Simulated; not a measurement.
Values are calculated unless marked as measured or tabulated.
Species: Db30+. Configuration: [Xe] 4f14 5d(3/2: 4, 5/2: 3). Level of theory: Dirac Kohn-Sham, relativistic LDA (MacDonald-Vosko exchange, VWN5 correlation), spin-unpolarised, spherical densities, finite nucleus; Fermi nuclear charge, rms radius 5.96 fm (estimated from 0.836 A^(1/3) + 0.57 fm) (a radial shooting solver on a logarithmic mesh with Libxc functionals).

Unscreened Slater integrals over Kohn-Sham orbitals (cm^-1). Large and small components are both included.

F0(5d5/2,5d5/2): 322950
F2(5d5/2,5d5/2): 170720
F4(5d5/2,5d5/2): 118260
F0(5d5/2,5d3/2): 327440
F2(5d5/2,5d3/2): 172720
G2(5d5/2,5d3/2): 171720
G4(5d5/2,5d3/2): 118990
F0(5d5/2,5p3/2): 332720
F2(5d5/2,5p3/2): 176060
G1(5d5/2,5p3/2): 223160
G3(5d5/2,5p3/2): 142560
F0(5d5/2,5p1/2): 349270
G3(5d5/2,5p1/2): 128980
F0(5d3/2,5d3/2): 332230
F2(5d3/2,5d3/2): 175330
F0(5d3/2,5p3/2): 337800
F2(5d3/2,5p3/2): 179220
G1(5d3/2,5p3/2): 227320
G3(5d3/2,5p3/2): 145570
F0(5d3/2,5p1/2): 355610
G1(5d3/2,5p1/2): 216970
F0(5p3/2,5p3/2): 343900
F2(5p3/2,5p3/2): 184360
F0(5p3/2,5p1/2): 362910
G2(5p3/2,5p1/2): 174370
F0(5p1/2,5p1/2): 387900

Run time: the calculation behind this took 0.2 s on one thread (processor not recorded).
